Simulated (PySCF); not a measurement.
# C$_{7}$H$_{8}$O$_{2}$S: full NMR table

- Formula: C7H8O2S
- SMILES: CS(=O)(=O)c1ccccc1
- Point group of the computed structure: C1
- Degrees of unsaturation: 4
- Carbon signals: 5
- Proton signals: 4

Bonds (- single, = double, # triple, : aromatic): C1-S2, S2=O3, S2=O4, S2-C5, C5:C6, C6:C7, C7:C8, C8:C9, C9:C10, C10:C5. C1 carries H11, H12, H13; C6 carries H14; C7 carries H15; C8 carries H16; C9 carries H17; C10 carries H18.

Computed data (PySCF 2.14.0 with density-fitted response routines): coordinates at the PBE0-D3(BJ)/def2-SVP level, GIAO KT2/pcSseg-1 shieldings. One conformer, in vacuum, relativity neglected, fast rotation and ring inversion assumed for equivalent nuclei.

References, each an isolated molecule treated in the same way: TMS for $^{1}$H (31.18 ppm) and $^{13}$C (183.22 ppm); $^{17}$O (330.66 ppm) vs H2O; $^{33}$S (518.69 ppm) vs CS2.

| carbon | δC, type | δH (multiplicity) | HMBC from (2–3 bonds) | span of the C tensor (ppm) |
| --- | --- | --- | --- | --- |
| C1 | 49.1, CH3 | 2.60 (s) | – | 72 |
| C5 | 139.2, C | – | H14/H18, H15/H17, H11/H12/H13 | 156 |
| C6/C10 | 122.1, CH | 7.76 (d) | H14/H18, H16, H15/H17 | 206 |
| C7/C9 | 124.0, CH | 7.33 (m) | H14/H18, H16, H15/H17 | 211 |
| C8 | 127.0, CH | 7.34 (m) | H14/H18, H15/H17 | 219 |

Other nuclei:
```
atoms   nucleus     environment  δ (ppm)  σ (ppm)
O3/O4  $^{17}$O      S=O oxygen    217.1    113.6
   S2  $^{33}$S  sulfone sulfur      285    233.4
```

1. Carbon types of the structure: 1 × C, 5 × CH, 1 × CH3, which accounts for all hydrogens.
2. δC 139.2: aromatic carbon bearing sulfur.
3. δC 127.0, 124.0, 122.1: aromatic CH.
4. δC 49.1: methyl carbon bonded to S.
5. δH 7.76, 7.34, 7.33: hydrogen on an aromatic CH; ring-current deshielding.
6. δH 2.60: hydrogen on a methyl carbon bonded to S.

Shifts are as computed. Against solution values, carbons near 30 ppm lie about +2 ppm off and those near 130 ppm about -5 ppm. Of 1211 compounds with measured shifts, 218 miss one by over three times the rms of a fit or turn the order of signals round; such compounds aren't used in these exercises. Experimental scales use liquid or dissolved standards, which lie at an offset from isolated H2O (liquid H2O: subtract about 36 ppm). No couplings were computed; multiplicities are counted from neighbouring protons, with m where these are inequivalent, close in shift, in a saturated or five-membered ring or joined by F or P, and br s for small geminal =CH2 splittings.

Time and hardware: the KT2/pcSseg-1 NMR shielding run behind this (18 atoms in its input) needed 54 s on one thread (processor not recorded).
